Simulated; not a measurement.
All-electron atom: neutral neptunium in [Rn] 5f4 6d1 7s2.

Method: scalar-relativistic Kohn-Sham, Slater X-alpha with alpha = 0.749, spin-unpolarised, spherical densities, finite nucleus; Fermi nuclear charge, rms radius 5.7436 fm; computed with a radial shooting solver on a logarithmic mesh with Libxc functionals.

Energy parts (eV):
part                   energy
total              -783175.31
kinetic             923879.04
electron-nucleus  -1984431.43
Hartree             291372.60
exchange            -13995.53

Orbitals (lengths in bohr, moments of r in powers of bohr; <r^-3> diverges for s and p1/2):
orbital  occ.  eigenvalue (eV)  <r^-3>       <r^4>      <r>
1s          2        -119067.0       -   1.851e-07  0.01344
2s          2        -22379.51       -  0.00002518  0.05639
2p          6        -18549.40   49810  0.00002310  0.05266
3s          2        -5677.437       -   0.0008866   0.1455
3p          6        -4616.005   12140    0.001063   0.1499
3d         10        -3706.029    1338   0.0008206   0.1363
4s          2        -1458.693       -     0.01780   0.3145
4p          6        -1111.506    3216     0.02478   0.3390
4d         10        -766.1497   323.9     0.03096   0.3514
4f         14        -401.7165   72.87     0.03485   0.3462
5s          2        -327.3112       -      0.3146   0.6512
5p          6        -218.7504   776.9      0.5194   0.7333
5d         10        -105.6210   64.00       1.056   0.8582
6s          2         -50.0890       -       7.502    1.430
6p          6         -23.9647   125.1       18.89    1.772
5f          4          -4.5114   6.393       14.06    1.385
7s          2          -4.0008       -       505.9    3.977
6d          1          -1.9936   3.856       324.1    3.215

The highest occupied level is 6d at -1.994 eV. The electron density at the nucleus is 7.444e+06 e/bohr^3 (large components only). Summed over all electrons, <r^2> = 101.6 bohr^2, which gives a Langevin (diamagnetic) susceptibility term of -80.4 x 10^-6 cm^3/mol.

The run behind this needed 0.14 s of wall time on one thread (processor not recorded).
